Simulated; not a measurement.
Tetrapyrazinoporphyrazine complexes: PBE-D4/def2-SVP single points on relaxed structures, gas phase. Core potentials for Os, no spin–orbit coupling. HOMO and LUMO are taken over both spins. Binding counts from free atoms in the multiplicity of their measured ground term, without zero-point energy. Singlets are spin-restricted. Names give formal oxidation states. The structures are stationary points that may keep the symmetry of their start. Remarks come from the PBE and PBE0 runs and from stability tests at other levels; not every state was tested.

Task: Estimate the order by HOMO (eV), lowest first.
A. MnCl tetrapyrazinoporphyrazine (C24H8ClMnN16) (quintet)
B. Cr tetrapyrazinoporphyrazine (C24H8CrN16) (quintet)
C. OsCO tetrapyrazinoporphyrazine (C25H8N16OOs) (singlet)

Result: B (-5.73), C (-5.60), A (-5.25).

In full:

```csv
species,atoms,state,geometry,HOMO (eV),LUMO (eV),gap (eV),binding per atom (eV),lowest of the spins relaxed,point group (within 0.1 Å),remarks
Cr tetrapyrazinoporphyrazine (C24H8CrN16),49,quintet,r2SCAN-D4/def2-SVP,-5.73,-4.38,1.35,6.06,–,–,spin-contaminated (⟨S²⟩ up to 3.01) (triplet)
Co tetrapyrazinoporphyrazine (C24H8CoN16),49,doublet,PBE-D4/def2-SVP,-5.74,-5.08,0.67,6.07,–,D4h,–
Ni tetrapyrazinoporphyrazine (C24H8N16Ni),49,singlet,r2SCAN-D4/def2-SVP,-5.76,-4.06,1.70,6.08,–,D4h,"restricted SCF unstable in HF, spin-contaminated (⟨S²⟩ up to 2.15) (triplet)"
CrCl tetrapyrazinoporphyrazine (C24H8ClCrN16),50,quartet,r2SCAN-D4/def2-SVP,-5.73,-4.46,1.27,6.00,–,C4v,spin-contaminated (⟨S²⟩ up to 1.77) (doublet)
MnCl tetrapyrazinoporphyrazine (C24H8ClMnN16),50,quintet,PBE-D4/def2-SVP,-5.25,-4.56,0.69,5.99,"quintet, of triplet/quintet",C4v,spin-contaminated (⟨S²⟩ up to 2.31) (triplet)
OsCO tetrapyrazinoporphyrazine (C25H8N16OOs),51,singlet,r2SCAN-D4/def2-SVP,-5.60,-4.10,1.51,6.13,"singlet, of singlet/triplet",C4v,–
```

The gap (eV) runs from 0.67 (Co tetrapyrazinoporphyrazine) to 1.70 (Ni tetrapyrazinoporphyrazine).

Timing: 22 of the runs behind this (inputs of 49 to 51 atoms) took 5 to 94 s of wall time each (median 14 s), on one NVIDIA H100 GPU, with 2 to 4 threads of AMD EPYC 7R13. For example: PBE-D4/def2-SVP single point (10 runs, 49 to 51 atoms), 6.5 to 16 s each; PBE-D4/def2-SVP relaxation (2 runs, 49 to 50 atoms), 31 to 45 s each; r2SCAN-D4/def2-SVP relaxation (4 runs, 49 to 51 atoms), 35 to 94 s each. Each time covers all that its run computed. The hosts and some GPUs were shared, so the times are rough. The program was a development build.
